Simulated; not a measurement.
Task: Excited configurations of Bh IV: one electron is placed in a higher orbital outside [Rn] 5f14 6d3. The ground configuration is [Rn] 5f14 6d4. All-electron calculation, Dirac Kohn-Sham, BLYP, spin-unpolarised, spherical densities, finite nucleus; open shells are shared between the two j in proportion to 2j + 1; Fermi nuclear charge, rms radius 5.97 fm (estimated from 0.836 A^(1/3) + 0.57 fm). Program: a radial shooting solver on a logarithmic mesh with Libxc functionals. Excitation = E - E(ground); binding = E(ion) - E, where the ion is the core of charge +4; n* = 4/sqrt(2 binding) in atomic units, and the quantum defect is n - n*. Eigenvalue and <r> are those of j = l + 1/2.

| outer orbital | excitation (eV) | binding (eV) | n* | quantum defect | eigenvalue (eV) | <r> (bohr) |
|---|---|---|---|---|---|---|
| 6f | 21.383 | 14.975 | 3.813 | 2.187 | -12.164 | 3.929 |
| 7p | 10.033 | 26.325 | 2.876 | 4.124 | -21.359 | 3.274 |
| 7d | 19.905 | 16.453 | 3.638 | 3.362 | -13.950 | 4.472 |
| 7f | 26.636 | 9.722 | 4.732 | 2.268 | -8.361 | 7.127 |

Estimate the row for 7s.

Result: excitation (eV) -0.185; binding (eV) 36.543; n* 2.441; quantum defect 4.559; eigenvalue (eV) -32.086; <r> (bohr) 2.463. The Delta-SCF ionisation energy is 36.358 eV (NIST Atomic Spectra Database: 37.3 eV, semi-empirical). Self-interaction in the functional shifts the binding energies and quantum defects, so they are the method's values and not measured ones. Spin polarisation and multiplet splitting are left out, so open shells lie too high by an amount that depends on their filling. Sharing an open shell by 2j + 1 raises it above the true ground level by a part of the spin-orbit splitting, which enters the differences from NIST. A negative excitation energy means that this level of theory puts the configuration below the NIST ground configuration.

Beside tabulated values, note that spin-unpolarised runs miss the spin-polarisation part of the exchange energy of open shells.

Run times: 7 timed runs behind this took 0.16 to 0.22 s of wall time each (median 0.18 s), on one thread (processor not recorded).
